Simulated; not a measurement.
Born–Oppenheimer molecular dynamics of Ge2H8 (10 atoms, charge 0, multiplicity 1). It starts at the highest image of a converged band. Of that band: A structure lower than the last end lies on the path between it and the top, so the climb from that side starts below the end, which may itself be a saddle point or a shallow side well. Neighbouring images differ by up to 3.2 eV, so the band resolves the path poorly. A vibrational analysis at the climbing image gives one clearly imaginary mode, 1816i cm⁻¹: a first-order saddle point.

Computed with RKS PBE0-D4/def2-SVP.

* ensemble: NVE (velocity Verlet)
* time step: 0.5 fs
* steps asked: 200
* starting velocities drawn for: 100 K
* seed: 5565

First frame:

```xyz
10
Properties=species:S:1:pos:R:3
Ge -0.088 0.133 -0.182
Ge -0.362 0.023 2.684
H -1.343 0.543 3.768
H 0.453 -1.232 3.008
H 0.597 1.241 2.426
H 1.451 -0.022 -0.162
H -0.389 1.621 -0.486
H -0.640 -0.715 -1.360
H -1.214 -0.579 1.301
H -1.769 -1.014 2.139
```

How far do the bonds stretch over the last three quarters of this one trajectory? (Pairs bonded in most of those frames.)


| bond | mean (Å) | spread (Å) | shortest | longest |
| --- | --- | --- | --- | --- |
| Ge1–H6 | 1.536 | 0.031 | 1.48 | 1.59 |
| Ge1–H7 | 1.541 | 0.033 | 1.49 | 1.59 |
| Ge1–H8 | 1.552 | 0.016 | 1.52 | 1.59 |
| Ge1–H9 | 1.604 | 0.181 | 1.33 | 1.85 |
| Ge2–H3 | 1.560 | 0.059 | 1.46 | 1.68 |
| Ge2–H4 | 1.551 | 0.032 | 1.49 | 1.61 |
| Ge2–H5 | 1.544 | 0.031 | 1.49 | 1.60 |
| Ge2–H10 | 1.583 | 0.114 | 1.40 | 1.75 |

Mean temperature of the second half: 2452 K. The conserved energy stayed within 0.78 meV per atom of its start (net change -0.54 meV per atom), so the integration is sound. The kinetic energy rose, since the run started high on the potential surface and went downhill. It ends in pieces (GeH4 + GeH4), so much of that is their flight and rotation, not heat. A run of 0.1 ps of so small a system gives no equilibrium averages. The orbitals stay closed-shell, which can raise the energy where a bond breaks towards radicals; this wasn't checked here.

Time of the run: 10 min on 2 threads of Arm Neoverse V1, with other jobs on the host, peak memory 0.24 GiB.
